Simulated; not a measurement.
Consider the redistribution: `C[Si](O)(Cl)Br` + `NBF` → `C[Si](O)(F)Cl` + `NBBr`.

Calculated with an electronic-structure code (gas phase, PBE0-D4/def2-TZVP geometries, no zero-point term in ΔE). CCSD(T)/CBS is the MP2 limit (def2-TZVPP, def2-QZVPP) plus CCSD(T) − MP2 in def2-TZVPP, frozen cores. This one scheme is used for every species. Functionals use def2-TZVPP. For Br outer-core shells are correlated without core-valence functions, which leaves a few kJ/mol of doubt a bond. Scalar relativity is left out up to krypton. Each species was taken in one conformer, which may not be the lowest.

```csv
species,revPBE-D4 energy (Eh)
`C[Si](O)(Cl)Br`,-3439.45417
`NBF`,-181.37598
`C[Si](O)(F)Cl`,-965.38880
`NBBr`,-2655.44030
```

Work out ΔE.

ΔE = (-965.38880) + (-2655.44030) − (-3439.45417) − (-181.37598) = 0.00105 Eh = +0.03 eV. CCSD(T)/CBS gives -0.04 eV.

Largest T1 diagnostic among the species: 0.012.

At CCSD(T), def2-SVP lies +0.15 eV from the extrapolated value and def2-TZVPP −0.02 eV. The D4 term adds +0.04 eV with B3LYP and +0.02 eV with PBE0; it sums over pairs of atoms, weighted by their polarisabilities, and B3LYP, whose exchange is more repulsive, gets the larger term.

B3LYP here is the variant with VWN-RPA as its local correlation; programs differ in this.

Wall-clock times of runs on species here (6 to 9 atoms): revPBE-D4/def2-TZVPP single point (4 runs), 0.35 to 4 s each on 2 to 4 threads; CCSD(T)/def2-QZVPP single point, 2.8 min on 2 threads. The processor was Arm Neoverse N1 (where recorded). Some hosts were shared with other jobs. The program was a development build.
